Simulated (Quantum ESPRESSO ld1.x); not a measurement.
Neutral californium, 98 electrons, occupied as [Rn] 5f10 7s2 (the NIST ground configuration). All-electron calculation, Dirac Kohn-Sham, revPBE, spin-unpolarised, spherical densities, point nucleus; open shells fill j = l - 1/2 first. Program: ld1.x of Quantum ESPRESSO 7.5.

Spin-orbit splittings of the eigenvalues, e(l+1/2) - e(l-1/2), with zeta = 2 splitting/(2l+1) and mean radii in bohr:

shell  occ.  splitting (eV)  zeta (eV)  <r> j=l-1/2  <r> j=l+1/2
2p        6            5273       3515      0.04099      0.05209
3p        6            1235      823.6       0.1249       0.1448
3d       10           240.6      96.23       0.1244       0.1301
4p        6           332.2      221.5       0.2858       0.3240
4d       10           59.52      23.81       0.3182       0.3293
4f       14           16.31      4.660       0.3132       0.3185
5p        6           84.29      56.20       0.6091       0.6898
5d       10           12.50      5.000       0.7584       0.7863
5f       10           1.602     0.4577        1.185        1.241
6p        6           12.87      8.581        1.462        1.744

The run behind this needed 0.82 s on one thread (processor not recorded).
